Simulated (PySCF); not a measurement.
Species: benzofuran, C8H6O.
Geometry (PBE0-D3(BJ)/def2-SVP, Å), atoms numbered from 1 in this order:
```
atom  x, y, z in Å
C1    -2.0438   -0.6856    0.0044
C2    -2.0531    0.7196   -0.0542
C3    -0.8697    1.4512   -0.0637
C4     0.3110    0.7199   -0.0123
O5     1.5670    1.2256   -0.0115
C6     2.4139    0.1671    0.0474
C7     1.7543   -1.0190    0.0856
C8     0.3534   -0.6855    0.0471
C9    -0.8532   -1.4001    0.0555
H10   -2.9945   -1.2234    0.0098
H11   -3.0084    1.2478   -0.0929
H12   -0.8582    2.5412   -0.1088
H13    3.4727    0.4152    0.0555
H14    2.2046   -2.0075    0.1346
H15   -0.8564   -2.4913    0.1007
```

Level: PBE0/pcSseg-1 and CAM-B3LYP/def2-SVPD in PySCF, non-relativistic, on one gas-phase PBE0-D3(BJ)/def2-SVP geometry that isn't relaxed in the solvent. The solvent is an IEF-PCM continuum (cavity from Bondi-type radii × 1.2). Only the electrostatic response of the medium enters.

Gas phase at PBE0/pcSseg-1: HOMO -6.55 eV, LUMO -0.72 eV, dipole 0.74 D.

Question: What does the continuum do to the energy, the frontier levels and the dipole at PBE0/pcSseg-1 in acetonitrile and dimethylsulfoxide?

Answer: 
| solvent | ε | E(solvent) − E(gas) (kcal/mol) | polarisation term (kcal/mol) | distortion of the solute (kcal/mol) | HOMO (eV) | LUMO (eV) | dipole (D) |
| --- | --- | --- | --- | --- | --- | --- | --- |
| acetonitrile | 35.69 | -4.23 | -4.75 | 0.52 | -6.61 | -0.77 | 0.97 |
| dimethylsulfoxide | 46.83 | -4.28 | -4.82 | 0.54 | -6.61 | -0.77 | 0.97 |

The first energy column is the sum of the next two and covers electrostatics alone. From acetonitrile to dimethylsulfoxide the lowering changes by a factor 1.01, Onsager's factor (ε − 1)/(2ε + 1) by 1.01 and ε itself by 1.3.

Question: Which IAO charges (PBE0/pcSseg-1) respond most in acetonitrile (means over atoms taken as equivalent)?

Answer: 
| atoms | environment | gas (e) | solvent (e) | change |
| --- | --- | --- | --- | --- |
| H13 | aromatic hydrogen | +0.174 | +0.191 | +0.017 |
| H14 | aromatic hydrogen | +0.167 | +0.181 | +0.014 |
| H15 | aromatic hydrogen | +0.153 | +0.166 | +0.013 |
| H11 | aromatic hydrogen | +0.153 | +0.165 | +0.012 |
| H12 | aromatic hydrogen | +0.164 | +0.175 | +0.011 |
| H10 | aromatic hydrogen | +0.151 | +0.162 | +0.011 |
| C2 | aromatic CH carbon | -0.155 | -0.165 | -0.010 |
| C1 | aromatic CH carbon | -0.163 | -0.173 | -0.010 |
| O5 | furan-type oxygen | -0.250 | -0.260 | -0.010 |
| C4 | ring-fusion aromatic carbon | +0.180 | +0.171 | -0.009 |
| C9 | aromatic CH carbon | -0.155 | -0.165 | -0.010 |
| C3 | aromatic CH carbon | -0.178 | -0.187 | -0.009 |

Gas phase at CAM-B3LYP/def2-SVPD: HOMO -7.71 eV, LUMO 0.28 eV, dipole 0.74 D.

Question: What does the continuum do to the energy, the frontier levels and the dipole at CAM-B3LYP/def2-SVPD in acetonitrile and dimethylsulfoxide?

Answer: 
```
          solvent      ε  E(solvent) − E(gas) (kcal/mol)  polarisation term (kcal/mol)  distortion of the solute (kcal/mol)  HOMO (eV)  LUMO (eV)  dipole (D)
     acetonitrile  35.69                           -3.71                         -4.24                                 0.53      -7.73       0.27        1.01
dimethylsulfoxide  46.83                           -3.75                         -4.30                                 0.55      -7.73       0.27        1.02
```

Question: How does the static polarisability (CAM-B3LYP/def2-SVPD, frozen core, with the continuum's full static response) change?

Answer: 
| medium | isotropic (au) | principal values (au) | ⟨r²⟩ of the electrons (bohr²) |
| --- | --- | --- | --- |
| gas | 92.3 | 53.1, 97.3, 126.7 | 983.6 |
| acetonitrile | 130.8 | 74.4, 139.9, 178.1 | 981.6 |
| dimethylsulfoxide | 131.4 | 74.8, 140.5, 178.8 | 981.6 |

The isotropic value in dimethylsulfoxide is 1.42 times the gas-phase one; no cavity-field correction is applied. ⟨r²⟩ is taken about the centre of nuclear charge.

Wall-clock times with 15 atoms in the input: PBE0/pcSseg-1 NMR shielding (3 runs), 24 to 26 s each; TDDFT CAM-B3LYP/def2-SVPD (3 runs), 38 s to 3.3 min each. They ran on one thread of Intel Xeon at 2.6 GHz (where recorded). Each time covers all that its run computed. Some hosts were shared with other jobs.
